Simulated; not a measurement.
Correlation energies from several functionals, in hartree. Species: Fr [Rn] 7s1; Ge4+ [Ar] 3d10; W51+ [Ar] 3d5. Method: non-relativistic Kohn-Sham, PBE, spin-polarised, spherical densities, point nucleus; computed with a radial shooting solver on a logarithmic mesh with Libxc functionals. Every spin shell is full or empty, so the densities are truly spherical. Functionals are evaluated on that one density, not self-consistently.

functional,Fr,Ge4+,W51+
PW92,-9.0781,-2.6717,-2.9169
VWN5,-9.1140,-2.6845,-2.9262
PZ,-9.0887,-2.6679,-2.9097
Wigner,-4.6666,-1.5131,-1.1947
Chachiyo,-8.9815,-2.6340,-2.8818
PBE,-5.3686,-1.4087,-1.2241
PBEsol,-6.0040,-1.6082,-1.4278
LYP,-4.7038,-1.4042,-1.2266
PW91,-5.7561,-1.5327,-1.4293
revTPSS,-5.4103,-1.4299,-1.2388
r2SCAN,-5.4187,-1.4093,-1.2381
Tao-Mo,-5.2494,-1.3462,-1.1721

Time and hardware: 3 timed runs behind this took 0.14 to 0.34 s of wall time each, on one thread (processor not recorded).
